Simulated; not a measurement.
C3H10Si, closed shell: at a first-order saddle point.

Input (in.yaml):

```yaml
crystal:
  periodic: [false, false, false]
  atoms:
    - {symbol: Si, position_ang: [-0.245967, 1.606671, 0.291321]}
    - {symbol: C, position_ang: [1.044748, -0.259148, 0.428286]}
    - {symbol: C, position_ang: [1.008232, -1.171345, -0.773953]}
    - {symbol: H, position_ang: [1.008803, 1.064322, -0.347029]}
    - {symbol: H, position_ang: [-0.010074, 1.795482, 1.751978]}
    - {symbol: C, position_ang: [-1.826464, 0.611651, 0.017966]}
    - {symbol: H, position_ang: [0.461417, -0.641160, 1.264790]}
    - {symbol: H, position_ang: [2.054004, -0.039118, 0.777995]}
    - {symbol: H, position_ang: [1.496640, -2.125831, -0.555463]}
    - {symbol: H, position_ang: [1.518207, -0.731848, -1.636143]}
    - {symbol: H, position_ang: [-0.017947, -1.392806, -1.075222]}
    - {symbol: H, position_ang: [-1.918636, -0.248489, 0.687618]}
    - {symbol: H, position_ang: [-2.687117, 1.266076, 0.183924]}
    - {symbol: H, position_ang: [-1.885745, 0.265542, -1.016168]}
basis:
  gaussian: {orbitals: def2-TZVPP}
hamiltonian: {xc: pbe0, dispersion: d4}
output: {orbitals: {seedname: orbitals}}
```

Run by:

```bash
dft run in.yaml --threads 4 --pin off --events-out ev --progress --plain --max-ram 9574MiB
```

The run's output:

```
Functional definition: PBE0
  name "PBE0"
  cite "Adamo & Barone, J. Chem. Phys. 110, 6158 (1999) doi:10.1063/1.478522"
  cite "Perdew, Burke & Ernzerhof, Phys. Rev. Lett. 77, 3865 (1996) doi:10.1103/PhysRevLett.77.3865"
  parent pbe
  parameter a = 0.25
  parameter kappa = 0.804
  parameter beta = 0.06672455060314922
  exchange = (1 - a)*pbe_x(kappa = kappa, mu = beta*pi^2/3) + a*exact_x
  correlation = pbe_c(beta = beta)
1421 factors; their error is unknown
mean field evaluation 1: about -11129.8934 eV, gradient 7.4e1 eV
mean field evaluation 2: about -11113.0858 eV, gradient 1.0e2 eV
mean field evaluation 4: about -11142.9573 eV, gradient 1.1e1 eV
mean field evaluation 8: about -11143.2859 eV, gradient 1.6e-1 eV
mean field evaluation 16: about -11143.2867 eV, gradient 1.1e-4 eV
mean field -11143.28668060 eV, -409.5082323212 hartree, gradient 2.3e-5 eV, S^2 0.000000; 0 other end points of the search recorded, 0 dependent functions left out
reference -11143.28671448 eV, -409.5082335660 hartree; 21, 21 occupied and 254, 254 virtual orbitals, 1421 factors
Total energy: -11143.51165618 eV, -409.5165000210 hartree
```

The lines “mean field evaluation” count trial sets of orbitals through the whole run, from several starts and some on an approximate energy, so they need not fall steadily or lie above the final value.

Hardware: 4 CPU threads of an Arm Neoverse V2, shared host. Wall time 2.5 s; peak host memory 0.64 GiB.
